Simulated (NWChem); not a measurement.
```
                  SMILES  formula  geometry optimised at
-  ---------------------  -------  ---------------------
A        [SiH3][Se][SeH]  SiH4Se2          PBE0/def2-SVP
B  [F][Zr]([F])([F])[Cl]   ZrClF3          PBE0/def2-SVP
C  [F][Ge]([F])([Cl])[F]   GeClF3          PBE0/def2-SVP
D             FC(F)(F)Cl    CClF3          PBE0/def2-SVP
```

Task: Rank by vertical ionisation energy (ΔSCF), lowest first, as NWChem gives it at CAM-B3LYP/def2-SVP; def2 core potentials past Kr. Flexible species stand in one conformer each, which need not be the lowest.

Result: A (9.16 eV), B (12.60 eV), D (12.99 eV), C (13.42 eV)
